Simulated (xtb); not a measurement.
A geometry relaxed with GFN2-xTB run with xtb, charge 0, multiplicity 1:

```xyz
11

C      2.2551    -0.3501    -0.8597
C      1.1387    -0.2842    -0.4233
C     -0.1793    -0.1786     0.0900
C     -0.8534    -1.2600     0.4712
C     -0.7298     1.2147     0.1630
H      3.2304    -0.4138    -1.2411
H     -1.8544    -1.1886     0.8618
H     -0.4260    -2.2459     0.4046
H     -0.7444     1.6644    -0.8295
H     -1.7397     1.2075     0.5653
H     -0.0973     1.8348     0.7978
```

Write the SMILES and the bond lengths and angles.

`C#CC(=C)C`
Bonded distances (Å): C1–C2 1.200, C1–H6 1.049, C2–C3 1.418, C3–C4 1.330, C3–C5 1.500, C4–H7 1.077, C4–H8 1.077, C5–H9 1.090, C5–H10 1.087, C5–H11 1.090. Angles (°): C2–C1–H6 179.7, C1–C2–C3 178.9, C2–C3–C4 120.9, C2–C3–C5 115.3, C4–C3–C5 123.7, C3–C4–H7 121.4, C3–C4–H8 121.7, H7–C4–H8 116.9, C3–C5–H9 110.1, C3–C5–H10 110.7, C3–C5–H11 110.1, H9–C5–H10 109.1, H9–C5–H11 107.7, H10–C5–H11 109.1.
